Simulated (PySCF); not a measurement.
Isomers of C5H12ClFSi2, mass 182.015 u with the commonest isotopes. Level of theory: PBE0/pcSseg-1 in PySCF (dipole) on a GFN2-xTB geometry, gas phase. One conformer each, none proved a minimum here; rigid rotors.

Question: Order these by rotational constant C, largest first.
A. `[CH3:1][CH2:2][C@@H:3]1[SiH2:4][Si@@H:5]([CH2:6][Cl:7])[C@H:8]1[F:9]` with C1–C2–C3–Si4 -71°, Si4–Si5–C6–Cl7 -85°, C2–C3–Si4–Si5 -111°, C3–Si4–Si5–C6 -113°, Si4–Si5–C8–F9 -108°, C2–C3–C8–Si5 112°
B. `[CH3:1][C:2]([CH3:3])=[CH:4][SiH2:5][C@@H:6]([F:7])[SiH2:8][Cl:9]` with C2–C4–Si5–C6 170°, C4–Si5–C6–F7 48°, Si5–C6–Si8–Cl9 -51°
C. `[CH3:1][C:2]([CH3:3])=[CH:4][SiH2:5][Si@@H:6]([F:7])[CH2:8][Cl:9]` with C2–C4–Si5–Si6 -84°, C4–Si5–Si6–F7 -62°, Si5–Si6–C8–Cl9 65°

Answer: C (491.0 MHz), A (417.0 MHz), B (345.2 MHz).

Question: Order these by rotational constant B, largest first.
A. `[CH3:1][C:2]([CH3:3])=[CH:4][SiH2:5][C@@H:6]([F:7])[SiH2:8][Cl:9]` with C2–C4–Si5–C6 170°, C4–Si5–C6–F7 48°, Si5–C6–Si8–Cl9 -51°
B. `[CH3:1][C:2]([CH3:3])=[CH:4][SiH2:5][Si@@H:6]([F:7])[CH2:8][Cl:9]` with C2–C4–Si5–Si6 -84°, C4–Si5–Si6–F7 -62°, Si5–Si6–C8–Cl9 65°
C. `[CH3:1][CH2:2][C@@H:3]1[SiH2:4][Si@@H:5]([CH2:6][Cl:7])[C@H:8]1[F:9]` with C1–C2–C3–Si4 -71°, Si4–Si5–C6–Cl7 -85°, C2–C3–Si4–Si5 -111°, C3–Si4–Si5–C6 -113°, Si4–Si5–C8–F9 -108°, C2–C3–C8–Si5 112°
D. `[F:1][CH2:2]/[CH:3]=[CH:4]\[SiH2:5][C@H:6]([SiH3:7])[CH2:8][Cl:9]` with F1–C2–C3–C4 2°, C3–C4–Si5–C6 178°, C4–Si5–C6–Si7 -66°, Si5–C6–C8–Cl9 179°

Answer: B (647.8 MHz), C (476.5 MHz), D (382.1 MHz), A (371.3 MHz).

Question: Order these by out-of-plane moment Σ m c² = (Ia + Ib − Ic)/2, largest first.
A. `[CH3:1][C:2]([CH3:3])=[CH:4][SiH2:5][C@@H:6]([F:7])[SiH2:8][Cl:9]` with C2–C4–Si5–C6 170°, C4–Si5–C6–F7 48°, Si5–C6–Si8–Cl9 -51°
B. `[F:1][CH2:2]/[CH:3]=[CH:4]\[SiH2:5][C@H:6]([SiH3:7])[CH2:8][Cl:9]` with F1–C2–C3–C4 2°, C3–C4–Si5–C6 178°, C4–Si5–C6–Si7 -66°, Si5–C6–C8–Cl9 179°
C. `[CH3:1][CH2:2][C@@H:3]1[SiH2:4][Si@@H:5]([CH2:6][Cl:7])[C@H:8]1[F:9]` with C1–C2–C3–Si4 -71°, Si4–Si5–C6–Cl7 -85°, C2–C3–Si4–Si5 -111°, C3–Si4–Si5–C6 -113°, Si4–Si5–C8–F9 -108°, C2–C3–C8–Si5 112°
D. `[CH3:1][C:2]([CH3:3])=[CH:4][SiH2:5][Si@@H:6]([F:7])[CH2:8][Cl:9]` with C2–C4–Si5–Si6 -84°, C4–Si5–Si6–F7 -62°, Si5–Si6–C8–Cl9 65°

Answer: D (119.42 u·Å²), A (65.35 u·Å²), C (53.24 u·Å²), B (43.61 u·Å²).

```tsv
SMILES	point group	Ia (u·Å²)	Ib (u·Å²)	Ic (u·Å²)	κ	μa (D)	μb (D)	μc (D)
CC[C@@H]1[SiH2][Si@@H](CCl)[C@H]1F	C1	257.87	1060.54	1211.93	-0.92	2.12	0.00	0.70
CC(C)=C[SiH2][Si@@H](F)CCl	C1	488.04	780.10	1029.30	-0.42	1.75	0.57	0.48
CC(C)=C[SiH2][C@@H](F)[SiH2]Cl	C1	233.39	1361.18	1463.87	-0.97	2.20	0.05	1.94
FC/C=C\[SiH2][C@H]([SiH3])CCl	C1	229.83	1322.76	1465.37	-0.96	3.74	0.79	0.81
```

Time and hardware: 4 timed runs behind this (PBE0/pcSseg-1 NMR shielding; inputs of 21 atoms) needed 57 s to 2.1 min of wall time each, on one thread of Arm Neoverse N1 or Arm Neoverse V2. The hosts were shared, so the times are rough.
